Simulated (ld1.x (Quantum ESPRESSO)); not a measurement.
**Building the PAW potential for iron (Fe) (PBE, scalar-relativistic).**

```json
{"Element": "Fe (Z = 26)", "Generator": "ld1.x (Quantum ESPRESSO) 7.5", "Type": "PAW", "Functional": "PBE", "Relativity": "scalar-relativistic", "Frozen core": "[Ar]", "Valence charge": "8", "Reference configuration": "3d6 4s2 4p0", "Partial waves": "4s (bound): rcut 1.75, rcutus 2.40 bohr; 4s channel at 1.9 Ry: rcut 1.75, rcutus 2.40 bohr; 4p (bound, empty): rcut 2.10, rcutus 2.50 bohr; 4p channel at 0.6 Ry: rcut 2.10, rcutus 2.50 bohr; 3d (bound): rcut 1.35, rcutus 1.85 bohr; 3d channel at -0.25 Ry: rcut 1.35, rcutus 1.85 bohr", "Local potential": "all-electron potential smoothed inside 1.40 bohr (lloc = -1)", "Core correction": "Bessel-smoothed model core, default radius (core density twice the valence density)", "Augmentation charge": "BESSEL, radius 1.10 bohr"}
```

Calculated quality:

| Item | Value |
| --- | --- |
| Cutoffs needed | 30 Ry and 50 Ry (the cutoffs (Ry, on a coarse ladder) from which the occupation-weighted sum of valence levels, in a spherical-Bessel basis at the reference potential, stays within 10 and 1 mRy of its value at 400 Ry) |
| Ghost test | ghost state, extra bound levels that the all-electron valence spectrum of the same l lacks: s at -14.1 eV; a true bound ghost makes a file unfit for plane-wave use (spherical-Bessel basis up to 400 Ry, 20 bohr box) |
| Largest excitation error | -1755 meV (all-electron minus pseudo) for 3d4 4s0 4p0, out of 7 test configurations |
| Lowest eigenvalue of the overlap operator | 0.36 (s channel) |

Generation and tests took about 1.4 s on one core of a shared server CPU.
